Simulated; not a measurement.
The numbers below are computed, except where a source is named.
All-electron atom: a nucleus of charge 97.75 with 98 electrons in [Rn] 5f10 7s2.

Code: a radial shooting solver on a logarithmic mesh with Libxc functionals. Model: Dirac Kohn-Sham, PBE, spin-unpolarised, spherical densities, point nucleus; open shells fill j = l - 1/2 first.

Energy parts (hartree):
part                       energy
total                 -32887.6228
kinetic                41936.3113
electron-nucleus      -86452.5551
Hartree                12165.9194
exchange-correlation    -537.2984

Orbitals (lengths in bohr, moments of r in powers of bohr; <r^-3> diverges for s and p1/2):
orbital  occ.  eigenvalue (hartree)       <r^4>  <r^-3>
1s1/2       2             -4945.824   1.400e-07       -
2s1/2       2             -945.4026  0.00001840       -
2p1/2       2             -912.8655  0.00001035       -
2p3/2       4             -721.6063  0.00002183   44140
3s1/2       2             -243.0569   0.0006541       -
3p1/2       2             -228.3588   0.0005493       -
3p3/2       4             -183.5819   0.0009445   11250
3d3/2       4             -161.0678   0.0005880    2014
3d5/2       6             -152.3318   0.0006836    1492
4s1/2       2             -63.95326     0.01288       -
4p1/2       2             -57.23142     0.01293       -
4p3/2       4             -45.20367     0.02096    3070
4d3/2       4             -34.74589     0.02121   522.8
4d5/2       6             -32.58829     0.02411   376.1
4f5/2       6             -18.81194     0.02320   96.36
4f7/2       8             -18.22175     0.02466   89.41
5s1/2       2             -14.44332      0.2156       -
5p1/2       2             -11.72255      0.2522       -
5p3/2       4              -8.67716      0.4144   772.7
5d3/2       4              -4.73739      0.6573   111.7
5d5/2       6              -4.28586      0.7619   78.86
5f5/2       6              -0.07353       10.72   9.810
5f7/2       4              -0.01718       18.78   8.645
6s1/2       2              -1.94466       5.434       -
6p1/2       2              -1.15331       9.174       -
6p3/2       4              -0.69323       19.58   106.9
7s1/2       2              -0.09379       665.4       -

The highest occupied level is 5f7/2 at -0.468 eV. Summed over all electrons, <r^2> = 97.81 bohr^2, which gives a Langevin (diamagnetic) susceptibility term of -77.5 x 10^-6 cm^3/mol.

Run time: the calculation behind this took 0.34 s of wall time on one thread (processor not recorded).
